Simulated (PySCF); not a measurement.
Al(H)2(F)(AsH3) (AlAsFH5), SMILES [AsH3].[F][AlH2] (of its parts, which are bonded in the computed structure), neutral, multiplicity 1.

Geometry optimised at B3LYP-D3(BJ)/def2-SVP.

All values below come from C-PCM-ωB97X/def2-SVP (PySCF).

The values are the electrostatic part of the solvation free energy, E(continuum) − E(gas) at the gas-phase geometry, in a cavity of scaled van der Waals radii (PySCF's table); cavitation and dispersion terms are not included. A continuum can't describe solvent molecules that bind to the metal. In vacuum the orbital gap is 12.04 eV. The dipole moment in vacuum is 4.27 D.

| solvent | ε | ΔG(elec) (kcal/mol) | dipole (D) | gap (eV) |
|---|---|---|---|---|
| water | 78.36 | -8.7 | 5.23 | 12.64 |
| dichloromethane | 8.93 | -7.7 | 5.11 | 12.65 |
| acetonitrile | 35.69 | -8.5 | 5.21 | 12.64 |
